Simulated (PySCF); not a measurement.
Al(H)(OH)2(OH2) (AlH5O3), SMILES O.[AlH]([OH])[OH] (of its parts, which are bonded in the computed structure), neutral, multiplicity 1.

Coordinates come from a B3LYP-D3(BJ)/def2-SVP optimisation. One conformer was computed; it need not be the lowest.

Level of theory: IEF-PCM-M06-2X/def2-SVP (PySCF).

The values are the electrostatic part of the solvation free energy, E(continuum) − E(gas) at the gas-phase geometry, in a cavity of scaled van der Waals radii (PySCF's table); cavitation and dispersion terms are not included. A continuum can't describe solvent molecules that bind to the metal. In vacuum the orbital gap is 10.59 eV. The dipole moment in vacuum is 1.28 D.

Computed values in water (ε = 78.36), dimethylsulfoxide (ε = 46.83), methanol (ε = 32.61):
| solvent | ε | ΔG(elec) (kcal/mol) | dipole (D) | gap (eV) |
|---|---|---|---|---|
| water | 78.36 | -11.5 | 1.52 | 11.13 |
| dimethylsulfoxide | 46.83 | -11.3 | 1.52 | 11.13 |
| methanol | 32.61 | -11.2 | 1.51 | 11.12 |
